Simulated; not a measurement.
Consider the redistribution: `[F][InH2]` + `C[CH2][Ga]1[O][SiH2]1` → `C[CH2][InH][F]` + `[O]1[SiH2][GaH]1`.

Program: an electronic-structure code. Geometries: PBE0-D4/def2-TZVP. ΔE: electronic, gas phase. CCSD(T)/CBS is the MP2 limit (def2-TZVPP, def2-QZVPP) plus CCSD(T) − MP2 in def2-TZVPP, frozen cores. DFT in def2-TZVPP. B3LYP here is the variant with VWN-RPA as its local correlation; programs differ in this. def2 core potentials past Kr. For Ga, In outer-core shells are correlated without core-valence functions, which leaves a few kJ/mol of doubt a bond. Scalar relativity is left out up to krypton. Each species was taken in one conformer, which may not be the lowest.

```csv
level,ΔE (eV)
r2SCAN-D4,0.16
B3LYP-D4,0.16
ωB97X-V,0.15
PBE0,0.15
B3LYP,0.14
MP2/def2-TZVPP,0.13
CCSD/def2-TZVPP,0.14
HF/CBS(def2),0.15
```

Q: What does CCSD(T)/CBS give? (Estimate.)

A: the program gave: +0.15 eV. The listed levels differ from it by 0.01, 0.01, 0.00, 0.00, -0.01, -0.02, -0.01, 0.00 eV.

Largest T1 diagnostic among the species: 0.017.

CCSD(T)/CBS has its own doubt, a few kJ/mol and more with outer-core shells, so smaller differences from it don't rank the levels.

Wall-clock times of runs on species here (4 to 12 atoms): PBE0-D4/def2-TZVPP single point (4 runs), 0.9 to 5.5 s each; CCSD(T)/def2-TZVPP single point (4 runs), 5.5 s to 6.7 min each. They ran on 2 to 4 threads of Arm Neoverse V1 or Intel Xeon at 2.6 GHz (where recorded). Some hosts were shared with other jobs. The program was a development build.
